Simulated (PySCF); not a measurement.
Several orderings of computed values.

All species are isolated and taken at one optimised geometry, non-relativistic unless stated; the electronic structure was computed with PySCF and density fitting.

Dipoles, sizes and rotational constants follow the conformer. The torsions of the flexible species, by atom-mapped SMILES:
- `[CH3:1][CH:2]([CH3:3])[P@@H:4]([CH3:5])=[O:6]`: C1–C2–P4–C5 53°
- `[F:1][CH2:2][CH2:3][Cl:4]`: F1–C2–C3–Cl4 180°
- `[CH3:1][CH2:2][PH:3][CH2:4][O:5][CH3:6]`: C1–C2–P3–C4 -164°, C2–P3–C4–O5 -71°, P3–C4–O5–C6 -173°

Question: Rank by lowest triplet excitation (Tamm–Dancoff), highest first (TDA PBE0/def2-SVPD at GFN2-xTB geometries).
A. `F[C@H]1C[C@@H](C)[S@]1=O`
B. `C#CC#CC[SiH3]`
C. `C1=CC(F)=C[SiH2]1`
D. `C[C@@H](F)Cl`

Answer: D (6.74 eV), A (4.28 eV), B (3.78 eV), C (2.69 eV).

Q: Give the two extremes of that set in kJ/mol.

A: `FC1=C[SiH2]C=C1`: 259 kJ/mol; `C[C@@H](F)Cl`: 650 kJ/mol.

Question: Rank by HOMO–LUMO gap, highest first (PBE0/def2-SVPD at GFN2-xTB geometries).
A. `FC1=C[SiH2]C=C1`
B. `C[C@@H](F)Cl`
C. `C[C@@H]1C[C@H](F)[S@@]1=O`
D. `C#CC#CC[SiH3]`

Answer: B (9.21 eV), C (6.63 eV), D (6.49 eV), A (5.28 eV).

Q: By how much do the two ends of that ranking differ?

A: By 3.93 eV, between `C[C@@H](F)Cl` and `FC1=C[SiH2]C=C1`.

Question: Rank by smallest rotational constant, highest first (GFN2-xTB).
A. `CC#CC#CC(=O)[O-]`
B. `O=[S@@]1[C@@H](C[C@@H]1F)C`
C. `C(F)CCl`
D. `CCPCOC`
E. `CC(C)[P@@H](C)=O`

Answer: C (2.292 GHz), E (1.605 GHz), B (1.526 GHz), D (1.153 GHz), A (0.615 GHz).

Q: Give the two extremes of that set in cm⁻¹.

A: `CC#CC#CC(=O)[O-]`: 0.0205 cm⁻¹; `FCCCl`: 0.0765 cm⁻¹.

Question: Rank by static isotropic polarisability, lowest first (PBE0/def2-SVPD at GFN2-xTB geometries).
A. `C#CC#CC[SiH3]`
B. `F[C@H](C)Cl`
C. `FC1=C[SiH2]C=C1`
D. `C[C@@H]1C[C@H](F)[S@@]1=O`

Answer: B (41.7 au), C (69.4 au), D (70.9 au), A (93.6 au).

Question: Rank by dipole moment, highest first (PBE0/def2-SVPD at GFN2-xTB geometries).
A. `FC1=C[SiH2]C=C1`
B. `C[C@@H](F)Cl`
C. `[C@@H]1(F)[S@@]([C@@H](C1)C)=O`
D. `C#CC#CC[SiH3]`

Answer: C (4.56 D), B (2.29 D), A (1.56 D), D (1.33 D).

Q: Give the two extremes of that set in atomic units.

A: `C#CC#CC[SiH3]`: 0.52 au; `C[C@@H]1C[C@H](F)[S@@]1=O`: 1.79 au.

Question: Rank by lowest singlet excitation, highest first (TDDFT PBE0/def2-SVPD at GFN2-xTB geometries).
A. `FC1=C[SiH2]C=C1`
B. `C[C@@H](F)Cl`
C. `C#CC#CC[SiH3]`
D. `C[C@@H]1C[C@H](F)[S@@]1=O`

Answer: B (7.48 eV), D (5.15 eV), C (4.67 eV), A (4.42 eV).

Q: By how much do the two ends of that ranking differ?

A: By 3.06 eV, between `C[C@@H](F)Cl` and `FC1=C[SiH2]C=C1`.

Run times: 8 timed runs behind this (inputs of 8 to 17 atoms) needed 5.7 to 93 s of wall time each (median 30 s), on one thread of various Arm Neoverse and Intel Xeon processors (where recorded). Some hosts were shared with other jobs, which can slow a run.
